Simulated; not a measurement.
La27+, 30 electrons, occupied as [Ar] 3d10 4s2 (the NIST ground configuration). Method: Dirac Kohn-Sham, exchange-only PBE, spin-unpolarised, spherical densities, finite nucleus; Fermi nuclear charge, rms radius 4.855 fm; computed with a radial shooting solver on a logarithmic mesh with Libxc functionals.

Normalised radial functions P(r) = r R(r) (large component), r in bohr:

r,2p3/2,3d5/2,4s1/2
0.002958,0.0397,0.0002,0.2183
0.003791,0.0630,0.0004,0.2591
0.004819,0.0979,0.0007,0.3011
0.006127,0.1508,0.0015,0.3427
0.007788,0.2302,0.0029,0.3792
0.009981,0.3517,0.0058,0.4038
0.01269,0.5215,0.0112,0.4045
0.01613,0.7579,0.0214,0.3694
0.0205,1.0738,0.0404,0.2848
0.02628,1.4885,0.0761,0.1343
0.0334,1.9597,0.1368,-0.0718
0.04246,2.4528,0.2385,-0.3145
0.05398,2.8813,0.3995,-0.5389
0.06917,3.1298,0.6472,-0.6571
0.08794,3.0636,0.9712,-0.5593
0.1118,2.6475,1.3551,-0.1991
0.1421,1.9595,1.7311,0.3502
0.1821,1.1727,1.9940,0.8563
0.2315,0.5590,2.0058,0.9366
0.2943,0.1975,1.7264,0.4067
0.3741,0.0481,1.2289,-0.5524
0.4794,0.0068,0.6751,-1.4019
0.6095,0.0006,0.2793,-1.5550
0.7748,0.0000,0.0789,-1.0720
0.985,0.0000,0.0137,-0.4627
1.262,0.0000,0.0012,-0.1099
1.605,0.0000,0.0000,-0.0140

2p3/2: eigenvalue -6287.8 eV, 0 radial nodes, <r> = 0.0958 bohr, 90 % of the charge inside 0.155 bohr. 3d5/2: eigenvalue -1653.1 eV, 0 radial nodes, <r> = 0.254 bohr, 90 % of the charge inside 0.395 bohr. 4s1/2: eigenvalue -983.36 eV, 3 radial nodes at r = 0.0309, 0.123, 0.328 bohr, <r> = 0.579 bohr, 90 % of the charge inside 0.819 bohr.

The run behind this took 0.07 s of wall time on one thread (processor not recorded).
